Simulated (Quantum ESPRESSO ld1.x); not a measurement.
Problem. These are the eigenvalues of the occupied orbitals of an atom or ion with whole-number occupations (eV). Calculated with ld1.x of Quantum ESPRESSO 7.5: Dirac Kohn-Sham, relativistic LDA (MacDonald-Vosko exchange, VWN5 correlation), spin-unpolarised, spherical densities, point nucleus.

orbital   eigenvalue
1s1/2    -145018.418
2s1/2     -28117.809
2p1/2     -27173.832
2p3/2     -21112.015
3s1/2      -7309.605
3p1/2      -6885.515
3p3/2      -5452.297
3d3/2      -4816.275
3d5/2      -4541.669
4s1/2      -1961.639
4p1/2      -1766.203
4p3/2      -1374.762
4d3/2      -1074.680
4d5/2      -1005.297
4f5/2       -607.645
4f7/2       -588.163
5s1/2       -456.925
5p1/2       -375.940
5p3/2       -272.970
5d3/2       -156.619
5d5/2       -141.400
6s1/2        -68.396
6p1/2        -44.437
6p3/2        -29.019
5f5/2        -13.705
5f7/2        -11.557
7s1/2         -9.969

Which element is it, and in what charge state? The configuration may be excited. Open shells, if any, fill j = l - 1/2 first.

Solution. Z = 101, mendelevium, charge +1: Md+ in [Rn] 5f13 7s1. The list shows which subshells hold electrons but not how many an open one holds; the 1s level, -5329.3 hartree, gives Z - s = 103.2 by -(Z - s)^2/2, which with screening and relativity narrows Z to a few neighbours, and the depths of the outer levels then fix element, charge and occupations together.

Run time: the run behind this needed 1 s (wall time) on one thread of Intel Xeon at 2.6 GHz. The host was shared with other jobs.
